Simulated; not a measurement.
Reactions of BH5SSeSi (`SB[SiH2][SeH]`).

Program: an electronic-structure code. Geometries: PBE0-D4/def2-TZVP. ΔE: electronic, gas phase. CCSD(T)/CBS is the MP2 limit (def2-TZVPP, def2-QZVPP) plus CCSD(T) − MP2 in def2-TZVPP, frozen cores. This one scheme is used for every species. Functionals use def2-TZVPP. B3LYP here is the variant with VWN-RPA as its local correlation; programs differ in this. For Se outer-core shells are correlated without core-valence functions, which leaves a few kJ/mol of doubt a bond. Scalar relativity is left out up to krypton. One conformer a species, not always the lowest. Close contacts that the SMILES don't draw, and that count in the energies: Se···B 2.28 Å in `C#CB[SiH2][SeH]`.

```tsv
reaction	CCSD(T)/CBS(def2) (kJ/mol)
`SB[SiH2][SeH]` + ethanol → `OC[SeH]` + `C[SiH2]BS`	?
`SB[SiH2][SeH]` + H–F → `FBS` + `[SiH3][SeH]`	-128
`SB[SiH2][SeH]` + CH₃SH → `SC[SiH2][SeH]` + `BS`	-4
`SB[SiH2][SeH]` + H₂Se → `[SeH][SiH2][SeH]` + `BS`	-75
`SB[SiH2][SeH]` + `C#CBP` → `C#CB[SiH2][SeH]` + `PBS`	?
`SB[SiH2][SeH]` + acetylene → `C#CB[SiH2][SeH]` + H₂S	44
`SB[SiH2][SeH]` + `C[SiH3]` → `C[SiH2]BS` + `[SiH3][SeH]`	6
`SB[SiH2][SeH]` + CH₃SH → `CSBS` + `[SiH3][SeH]`	-86
```

(1) Fill in the missing values. (An estimate is asked.)

Largest T1 diagnostic: 0.017, for `C#CBP`.

## Answers

(1) The calculation gave: `SB[SiH2][SeH]` + ethanol → `OC[SeH]` + `C[SiH2]BS`: +73.1 kJ/mol; `SB[SiH2][SeH]` + `C#CBP` → `C#CB[SiH2][SeH]` + `PBS`: +9.5 kJ/mol.

Wall times of runs on species here (2 to 11 atoms): PBE0-D4/def2-TZVPP single point (19 runs), 0.15 to 5.5 s each; PBE0-D4/def2-TZVP vibrational analysis (19 runs), 1.2 s to 3.9 min each. They ran on 2 to 4 threads of various AMD EPYC, Arm Neoverse and Intel Xeon processors (where recorded). Some hosts were shared, so the times are rough. The program was a development build.
